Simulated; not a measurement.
Cu(THT)H (C₄H₉CuS), relaxed as a singlet with RKS PBE-D4/def2-SVP, starting from the GFN2-xTB geometry. Force threshold 0.02 eV/Å.

Start:

```xyz
15

C     1.018   -0.049    1.003
C     0.679   -1.272    0.166
C    -0.324   -0.808   -0.886
C    -1.415   -0.084   -0.118
Cu   -0.018    2.795   -0.076
S    -0.541    0.926    1.144
H     1.344   -0.299    2.011
H     1.769    0.574    0.523
H     1.579   -1.687   -0.287
H     0.221   -2.040    0.793
H     0.160   -0.120   -1.582
H    -0.737   -1.644   -1.451
H    -2.023    0.570   -0.738
H    -2.057   -0.781    0.421
H     0.344    3.920   -0.925
```

```json
{"step": "1", "energy (eV)": "-59741.2107", "largest force component (eV/Å)": "0.939", "SCF passes": "20"}
{"step": "2", "energy (eV)": "-59741.2902", "largest force component (eV/Å)": "0.520", "SCF passes": "22"}
{"step": "3", "energy (eV)": "-59741.3070", "largest force component (eV/Å)": "0.101", "SCF passes": "22"}
{"step": "4", "energy (eV)": "-59741.3084", "largest force component (eV/Å)": "0.042", "SCF passes": "23"}
{"step": "5", "energy (eV)": "-59741.3090", "largest force component (eV/Å)": "0.041", "SCF passes": "23"}
{"step": "6", "energy (eV)": "-59741.3097", "largest force component (eV/Å)": "0.034", "SCF passes": "22"}
{"step": "7", "energy (eV)": "-59741.3102", "largest force component (eV/Å)": "0.027", "SCF passes": "21"}
{"step": "8 (rejected)", "energy (eV)": "-59741.3101", "largest force component (eV/Å)": "0.030", "SCF passes": "22"}
{"step": "9", "energy (eV)": "-59741.3103", "largest force component (eV/Å)": "0.004", "SCF passes": "23"}
```

Force components are those of the run's own axes.

End:

Cartesian coordinates in Å:
```
C 1.009 -0.055 1.064
C 0.703 -1.235 0.133
C -0.339 -0.763 -0.890
C -1.445 -0.087 -0.084
Cu 0.016 2.674 -0.150
S -0.561 0.962 1.169
H 1.289 -0.366 2.089
H 1.798 0.609 0.663
H 1.631 -1.599 -0.353
H 0.287 -2.080 0.721
H 0.113 -0.021 -1.583
H -0.738 -1.601 -1.498
H -2.099 0.578 -0.679
H -2.073 -0.820 0.463
H 0.409 3.804 -1.067
```

By distances, no bond broke or formed. The bond that changes most is Cu5–S6, from 2.29 to 2.24 Å (atoms count from 1).

No frequencies were taken in this run, so the end may be a saddle point.

Run time 18 s (4 threads of Arm Neoverse V1 on a shared host).
